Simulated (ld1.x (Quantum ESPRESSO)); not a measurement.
# Debugging a pseudopotential input (oxygen (O), ld1.x (Quantum ESPRESSO) 7.5)

Command:

```bash
ld1.x < O.in > O.out
```

Input:

```
&input
   title='O', zed=8., rel=0, dft='PBE', iswitch=3,
   config='[He] 2s2 2p4 3d-2',
   nld=3, rlderiv=1.75, eminld=-4.0, emaxld=5.0, deld=0.02
 /
 &inputp
   pseudotype=2, zval=1.0, tm=.false., lloc=-1, rcloc=1.40,
   nlcc=.true., rcore=0.50,
   file_pseudopw='O.UPF', file_wfcaegen='ae.wfc', file_wfcncgen='nc.wfc', file_beta='beta', file_chi='chi'
 /
3
2S  1  0   2.00   0.00  0.85  0.85  0.0
2P  2  1   4.00   0.00  1.60  1.60  0.0
3D  3  2  -2.00   0.45  1.55  1.55  0.0
 &test
   configts(1)='2s2 2p4'
 /
```

Output:

```
Program LD1 v.7.5

 %%%%%%%%%%%%%%%%%%%%%%%%%%%%%%%%%%%%%%%%%%%%%%%%%%%%%%%%%%%%%%%%%%%%%%%%%%%%%%
     Error in routine ld1_readin (1):
     supplied (  1.00) and calculated (  6.00) valence charge do not match
 %%%%%%%%%%%%%%%%%%%%%%%%%%%%%%%%%%%%%%%%%%%%%%%%%%%%%%%%%%%%%%%%%%%%%%%%%%%%%%

     stopping ...
```

This input was made by a single change from one that runs to its end. What was changed?

The change: valence charge typed as zval=1.0. The program refuses the input: "ld1_readin: supplied (  1.00) and calculated (  6.00) valence charge do not match".
